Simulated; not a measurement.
Task: Charge is removed step by step from the 3p level of the copper ion Cu3+, starting from [Ar] 3d8. Level of theory: non-relativistic Kohn-Sham, BLYP, spin-unpolarised, spherical densities, point nucleus (a radial shooting solver on a logarithmic mesh with Libxc functionals). At the starting occupation the eigenvalue is -116.73 eV. Estimate the energy to remove one whole electron from this level, the eigenvalue at the end, and how far E(n) bends from a straight line.

Result: Delta-SCF 128.40 eV; final eigenvalue -140.41 eV; the deviation from the straight line is -2.961 eV at 0.5 electron removed, the largest on the grid computed. Slater's transition state (half an electron removed) gives 128.32 eV. Integrating minus the eigenvalue over the occupation (Janak's theorem) gives 128.40 eV. The mean slope of the eigenvalue, de/dn, is 23.7 eV per electron.

Cost: 5 timed runs behind this took 0.07 s of wall time each, on one thread (processor not recorded).
